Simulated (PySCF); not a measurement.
Constitutional and geometric isomers with formula CH7B3. All species are isolated molecules in the gas phase. One relaxed conformer stands for each flexible species; it need not be the lowest. Strings in code marks are SMILES.

These are PBE-D3(BJ)/def2-TZVP // B3LYP-D3(BJ)/def2-TZVP (PySCF 2.14.0) values and carry that method's errors. Delta-SCF ions had no search for a lower state. Excitations are Tamm–Dancoff values on a coarser integration grid. The basis has no diffuse functions, so Rydberg states are missing or too high.

| species | S1 oscillator strength | S1–T1 gap (TDA) (eV) | vertical ionisation energy (Delta-SCF) (eV) |
|---|---|---|---|
| `BCBB` | 0.027 | 0.74 | 9.97 |
| `BBBC` | 0.038 | 0.87 | 9.70 |
| `BC(B)B` | 0.000 | – | – |
| `CB(B)B` | 0.029 | 0.93 | 9.48 |
